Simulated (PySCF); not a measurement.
# W(C(OMe)Me)(CO)5: computed shieldings and shifts

W(C(OMe)Me)(CO)5, C8H6O6W, point group C1.

Geometry:
```csv
atom,x (Å),y (Å),z (Å)
W1,0.178,-0.130,-1.054
C2,0.143,-0.178,1.132
C3,1.142,-0.971,1.919
O4,-0.637,0.425,1.987
C5,-1.687,1.284,1.577
H6,2.096,-0.416,1.911
H7,0.829,-1.109,2.964
H8,1.344,-1.940,1.443
H9,-2.062,1.763,2.489
H10,-2.489,0.700,1.106
H11,-1.318,2.042,0.873
C12,0.341,-0.198,-3.104
O13,0.440,-0.245,-4.245
C14,2.236,-0.214,-0.943
O15,3.380,-0.264,-0.898
C16,-1.864,-0.035,-1.296
O17,-2.994,0.026,-1.487
C18,0.259,1.929,-1.129
O19,0.299,3.074,-1.190
C20,0.101,-2.192,-1.010
O21,0.074,-3.336,-0.975
```

GIAO calculations in PySCF 2.14.0 with density-fitted response routines on the PBE0-D3(BJ)/def2-SVP structure: isolated species, scalar relativity only through the core potential, equivalent atoms averaged; basis pcSseg-1 (def2-TZVP on W).

Problem. Give the isotropic shieldings (ppm) with KT2, PBE0.

Solution. 
```csv
atoms,environment,KT2,PBE0
O13,oxygen bonded to C,-101.5,-120.5
O15/O17/O19/O21,oxygen bonded to C,-62.2,-79.2
O4,oxygen bonded to 2 C,-49.5,-64.6
C2,"carbon bonded to C, O, W",-124.7,-166.0
C12,"carbon bonded to O, W",-19.2,-41.2
C14/C16/C18/C20,"carbon bonded to O, W",-10.2,-31.6
C5,"carbon bonded to O, 3 H",116.6,118.0
C3,"carbon bonded to C, 3 H",134.7,134.8
H9/H10/H11,hydrogen on a carbon bonded to O,26.66,26.68
H6/H7/H8,hydrogen on a carbon bonded to C,28.23,28.24
HOMO–LUMO gap (eV),–,2.62,4.20
```

Problem. And the chemical shifts, against references computed in the same way?

Solution. 
```csv
atoms,"nucleus, reference",KT2,PBE0
O13,"¹⁷O, H2O",432.1,455.1
O15/O17/O19/O21,"¹⁷O, H2O",392.9,413.8
O4,"¹⁷O, H2O",380.1,399.2
C2,"¹³C, TMS",307.9,350.4
C12,"¹³C, TMS",202.4,225.6
C14/C16/C18/C20,"¹³C, TMS",193.5,216.1
C5,"¹³C, TMS",66.6,66.4
C3,"¹³C, TMS",48.5,49.6
H9/H10/H11,"¹H, TMS",4.52,4.58
H6/H7/H8,"¹H, TMS",2.95,3.02
```

Problem. Which part of the shielding of O13 depends on the functional?

Solution. Diamagnetic: KT2 401, PBE0 400 ppm; paramagnetic: KT2 -503, PBE0 -520 ppm. The diamagnetic part, set mainly by inner electrons, hardly moves; the paramagnetic part goes with low-lying magnetically allowed excitations and carries the spread.

W is described by an effective core potential, so it has no shielding of its own here; spin–orbit effects on the atoms bonded to it, which can be large, are absent, and the values of these neighbours are rough. Unscaled 17O shifts of doubly bonded oxygen tend to come out too high, by tens of ppm or more. Experimental scales use liquid or dissolved standards, which lie at an offset from isolated H2O (liquid H2O: subtract about 36 ppm).

Wall times with 21 atoms in the input: KT2/pcSseg-1 W:def2-TZVP NMR shielding, 64 s; PBE0/pcSseg-1 W:def2-TZVP NMR shielding, 78 s. They ran on 2 threads of AMD EPYC 9R45. Each time covers all that its run computed. The hosts were shared with other jobs, which can slow a run.
